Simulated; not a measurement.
V, 23 electrons, occupied as [Ar] 3d3 4s2.

Calculated with a radial shooting solver on a logarithmic mesh with Libxc functionals: non-relativistic Kohn-Sham, exchange-only r2SCAN, spin-unpolarised, spherical densities, point nucleus; meta-GGA in the generalised Kohn-Sham scheme.

Energy parts (Ry):
| part | energy |
|---|---|
| total | -1885.52317 |
| kinetic | 1885.52318 |
| electron-nucleus | -4472.27073 |
| Hartree | 789.18849 |
| exchange | -87.96411 |

Orbitals (lengths in bohr, moments of r in powers of bohr):
orbital  occ.  eigenvalue (Ry)       <r^4>
1s          2        -392.9997  0.00009339
2s          2        -44.31634     0.02269
2p          6        -37.26176     0.01776
3s          2         -5.25460       1.793
3p          6         -3.29223       2.634
3d          3         -0.31110       26.26
4s          2         -0.30759       331.1
4p          0         -0.04576       928.7

The highest occupied level is 4s at -4.185 eV. Virial ratio -V/T = 2.00000. The density falls to 0.001 e/bohr^3 at r = 4.82 bohr.

Run on one thread of a shared host, so times are rough (Arm Neoverse V2): 0.07 s of CPU time, 0.07 s wall, 12 iterations on 2725 mesh points.
